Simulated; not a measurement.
Ideal-gas functions of Br3HSn, SMILES `[Br][SnH]([Br])[Br]` at 298.15 K and 1 bar, from a frequency run at PBE0-D4/def2-TZVP.

Molar mass 359.43 g/mol, point group C3v (symmetry number 3), electronic degeneracy 1, moments of inertia 696.267, 696.326, 1261.559 u Å². Harmonic wavenumbers (cm⁻¹, unscaled): 71, 71, 94, 245, 277, 277, 547, 547, 1979.

Use S(trans) = R[1.5 ln M + 2.5 ln T − 1.1517]; rotational temperatures θ = 24.2544 K / I; S(rot) = R[ln(√π/σ · √(T³/θAθBθC)) + 1.5]; for each mode x = 1.438777 ν̃/T, S = R[x/(eˣ − 1) − ln(1 − e⁻ˣ)] and H = RT x/(eˣ − 1); 1 cm⁻¹ = 0.0119627 kJ/mol; R = 8.31446 J/(mol·K).

Task: By hand: the entropy, in J/(mol·K).

Result: Translation 182.2. Rotation: θ = 0.0348, 0.0348, 0.0192 K, giving 123.5. Vibration, mode by mode: 17.26, 17.26, 14.96, 7.39, 6.49, 6.49, 2.30, 2.30, 0.01, in all 74.5. Electronic 0.0. Sum 380.2 J/(mol·K).

Task: By hand: H − E and G − E in kJ/mol, counted from the electronic energy.

Result: Zero-point energy ½ × 4108 × 0.0119627 = 24.6; thermal vibration 10.8; translation, rotation and pV give 4 RT = 9.9. H − E = 45.3 kJ/mol, and G − E = 45.3 − 298.15 × 380.2/1000 = -68.1 kJ/mol.

Vibration gives 20 % of the entropy, 49.5 J/(mol·K) of it from the modes under 150 cm⁻¹: soft modes count most, and the harmonic formula is weakest for them.

Wall times of runs on this molecule (5 atoms): PBE0-D4/def2-TZVP relaxation, 1.7 min; PBE0-D4/def2-TZVP vibrational analysis, 4.9 min. They ran on 4 threads of Intel Xeon at 2.5 GHz. The hosts were shared, so the times are rough. The program was a development build.
